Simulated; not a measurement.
Results at the PBE0-D4/def2-TZVP geometry: LUMO energy (B3LYP/def2-TZVPP) -0.88 eV; LUMO energy (PBE0/def2-TZVPP) -0.64 eV; size of the dipole moment (B3LYP/def2-TZVPP) 1.35 D.

Each molecule was computed in one conformer, which needn't be the lowest.

**Question.** Which molecule gave them?
A. `CCC(O)S`
B. `OC1CCS1`
C. `CCBCN`
D. `CBN(C)C`

**Answer.** C. The others give `CCC(O)S`: -0.08, 0.23, 1.52; `CBN(C)C`: 0.46, 0.69, 1.51; `OC1CCS1`: -0.27, 0.01, 0.94.

B3LYP here is the variant with VWN-RPA as its local correlation; programs differ in this.

Wall-clock time of a run on species here: PBE0-D4/def2-TZVP vibrational analysis, 2.1 min. It ran on one NVIDIA H100 GPU, with 2 threads (processor not recorded). Shared GPU; development build.
